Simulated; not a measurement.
Relaxation path of WO2(OH)2 (start shape: square planar). Calculation: PBE0/def2-TZVP with def2 ECPs, restricted.

```xyz
7

W      0.4174     0.4174     0.0000
O      2.4728     0.4174     0.0000
O      0.4174     2.4728     0.0000
O     -1.8663     0.4174     0.0000
H     -2.2762     0.4174    -0.8791
O      0.4174    -1.8663     0.0000
H      0.4174    -2.2762     0.8791
```
Charge 0, spin multiplicity 1.

Energy above the end point at the optimiser's evaluations (trial steps that it rejected included):

(evaluation, kcal/mol): (1, 257.02); (3, 117.84); (4, 88.92); (6, 46.60); (7, 29.34); (9, 6.58); (10, 4.16); (12, 2.28); (14, 1.33); (15, 1.23); (17, 0.90); (18, 0.77); (20, 0.46); (22, 1.57); (23, 0.17); (25, 0.09); (26, 0.19); (28, 0.02); (29, 0.00); (31, 0.00)

Distances along the way (Å):

| evaluation | W1–O6 | W1–O4 | W1–O3 |
|---|---|---|---|
| 1 | 2.28 | 2.28 | 2.06 |
| 7 | 1.86 | 1.86 | 1.73 |
| 13 | 1.90 | 1.90 | 1.71 |
| 19 | 1.88 | 1.88 | 1.71 |
| 25 | 1.88 | 1.88 | 1.70 |
| 31 | 1.88 | 1.88 | 1.70 |

Outcome: the intended bonds are there, in a shape that is tetrahedral; minimum (C2). Spin–orbit coupling is left out, which matters for heavy atoms.
